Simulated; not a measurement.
Values are calculated unless marked as measured or tabulated.
Lu IV, 68 electrons, occupied as [Xe] 4f14.

Level of theory: Dirac Kohn-Sham, HCTH/407, spin-unpolarised, spherical densities, finite nucleus; Fermi nuclear charge, rms radius 5.37 fm (a radial shooting solver on a logarithmic mesh with Libxc functionals).

Energy parts (eV):
total: -396915.33
kinetic: 442221.51
electron-nucleus: -985049.96
Hartree: 154362.09
exchange-correlation: -8448.96

Orbitals (lengths in bohr, moments of r in powers of bohr; r(max) is where P^2 peaks):
orbital  occ.  eigenvalue (eV)      <r^2>   r(max)
1s1/2       2        -63154.67  0.0005126  0.01214
2s1/2       2        -10776.27   0.007863  0.06952
2p1/2       2        -10292.30   0.005640  0.05192
2p3/2       4        -9174.913   0.006848  0.05844
3s1/2       2        -2464.091    0.05158   0.1960
3p1/2       2        -2249.102    0.04748   0.1838
3p3/2       4        -2010.519    0.05418   0.1973
3d3/2       4        -1644.416    0.04227   0.1550
3d5/2       6        -1592.207    0.04412   0.1587
4s1/2       2        -512.3543     0.2580   0.4465
4p1/2       2        -424.5958     0.2677   0.4472
4p3/2       4        -370.2410     0.3048   0.4760
4d3/2       4        -225.5830     0.3390   0.4753
4d5/2       6        -215.6373     0.3535   0.4846
4f5/2       6         -38.1315     0.6444   0.4648
4f7/2       8         -36.5798     0.6724   0.4702
5s1/2       2         -88.1106      1.523    1.042
5p1/2       2         -63.5237      1.896    1.130
5p3/2       4         -56.3543      2.207    1.216
5d3/2       0         -25.5993      4.626    1.611
5d5/2       0         -24.9966      4.838    1.650
6s1/2       0         -24.6057      8.976    2.646

The highest occupied level is 4f7/2 at -36.580 eV. The electron density at the nucleus is 1.11e+06 e/bohr^3. The density falls to 0.001 e/bohr^3 at r = 3.05 bohr. For comparison, the ionisation energy in NIST's Atomic Spectra Database is 45.25 eV (semi-empirical). In exact Kohn-Sham theory the highest level is minus the ionisation energy, but local and semilocal functionals leave it too shallow, through self-interaction and a potential that decays too fast; potentials with the right tail come closer.

Cost: the run behind this needed 0.25 s (wall time) on one thread (processor not recorded).
